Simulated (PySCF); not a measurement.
Species: C7H11OP.
Cartesian coordinates in Å at the PBE0-D3(BJ)/def2-SVP level; atoms count from 1:
```xyz
20
C7H11OP angstrom
C     -3.6636    1.1015   -0.5857
C     -2.9622   -0.2318   -0.3718
C     -1.4612   -0.2004   -0.6469
P     -0.5209    0.9121    0.5292
C      1.1856    0.5125    0.0510
C      2.1327   -0.3668    0.5080
C      3.3100   -0.1365   -0.2665
C      2.9894    0.8609   -1.1392
O      1.7190    1.2614   -0.9510
H     -4.7433    1.0211   -0.3890
H     -3.2588    1.8839    0.0752
H     -3.5371    1.4523   -1.6226
H     -3.4165   -0.9947   -1.0268
H     -3.1389   -0.5862    0.6596
H     -1.2669    0.1994   -1.6573
H     -1.0296   -1.2125   -0.6153
H     -0.5263    0.0328    1.6540
H      1.9970   -1.0947    1.3051
H      4.2676   -0.6465   -0.1869
H      3.5424    1.3708   -1.9240
```

All values: PBE0/pcSseg-1 (PySCF, non-relativistic), on one gas-phase PBE0-D3(BJ)/def2-SVP geometry that isn't relaxed in the solvent. The solvent is an IEF-PCM continuum (cavity from Bondi-type radii × 1.2). The model holds no explicit solvent molecules, cavitation or dispersion.

Gas phase at PBE0/pcSseg-1: HOMO -6.31 eV, LUMO -0.10 eV, dipole 1.62 D.

**Question.** What does the continuum do to the energy, the frontier levels and the dipole at PBE0/pcSseg-1 in chloroform?

**Answer.** 
| solvent | ε | E(solvent) − E(gas) (kcal/mol) | polarisation term (kcal/mol) | distortion of the solute (kcal/mol) | HOMO (eV) | LUMO (eV) | dipole (D) |
| --- | --- | --- | --- | --- | --- | --- | --- |
| chloroform | 4.711 | -2.96 | -3.26 | 0.30 | -6.34 | -0.11 | 2.04 |

The first energy column is the sum of the next two and covers electrostatics alone.

**Question.** Which radius a makes the point-dipole formula ΔE = −[(ε − 1)/(2ε + 1)]·μ²/a³ give the value in chloroform, with the gas-phase dipole?

**Answer.** μ = 0.637 au and |ΔE| = 0.00471 Eh give a = 1.66 Å; the farthest nucleus lies 4.78 Å from the centroid of the nuclei, so such a sphere wouldn't even hold the nuclei. The formula assumes a rigid point dipole at the centre of a sphere.

**Question.** Give the dipole vector in the frame of the coordinates (D, pointing from negative to positive charge), gas and chloroform.

**Answer.** Gas (0.13, -1.59, -0.30), solvent (0.14, -2.01, -0.29). Its length changes by +26 % and its direction by 3°.

**Question.** Which Hirshfeld charges (PBE0/pcSseg-1) respond most in chloroform (means over atoms taken as equivalent)?

**Answer.** 
```json
{"atoms": "P4", "environment": "phosphine phosphorus", "gas (e)": "+0.120", "solvent (e)": "+0.105", "change": "-0.015"}
{"atoms": "O9", "environment": "furan-type oxygen", "gas (e)": "-0.069", "solvent (e)": "-0.077", "change": "-0.008"}
{"atoms": "H17", "environment": "P–H hydrogen", "gas (e)": "-0.012", "solvent (e)": "-0.005", "change": "+0.007"}
{"atoms": "H20", "environment": "aromatic hydrogen", "gas (e)": "+0.065", "solvent (e)": "+0.072", "change": "+0.007"}
{"atoms": "H18", "environment": "aromatic hydrogen", "gas (e)": "+0.055", "solvent (e)": "+0.061", "change": "+0.006"}
{"atoms": "H19", "environment": "aromatic hydrogen", "gas (e)": "+0.058", "solvent (e)": "+0.063", "change": "+0.005"}
{"atoms": "C5", "environment": "substituted aromatic carbon", "gas (e)": "-0.004", "solvent (e)": "-0.009", "change": "-0.005"}
{"atoms": "C7", "environment": "aromatic CH carbon", "gas (e)": "-0.091", "solvent (e)": "-0.094", "change": "-0.003"}
```

**Question.** Which Mayer bond orders change most in chloroform?

**Answer.** 
| bond | length (Å) | gas | solvent | change |
| --- | --- | --- | --- | --- |
| P4–C5 | 1.817 | 0.963 | 0.952 | -0.011 |
| C8–O9 | 1.345 | 1.094 | 1.088 | -0.006 |
| O9–C5 | 1.360 | 1.024 | 1.018 | -0.006 |
| C6–C7 | 1.428 | 1.266 | 1.262 | -0.004 |
| C5–C6 | 1.371 | 1.547 | 1.550 | +0.003 |
| C2–C3 | 1.526 | 1.029 | 1.031 | +0.002 |
| P4–H17 | 1.428 | 0.945 | 0.947 | +0.002 |
| C8–H20 | 1.087 | 0.984 | 0.982 | -0.002 |

Of two timed runs behind this (PBE0/pcSseg-1 NMR shielding; inputs of 20 atoms), the shorter needed 36 s of wall time and the longer 42 s, on one thread of Arm Neoverse V2. The hosts were shared, so the times are rough.
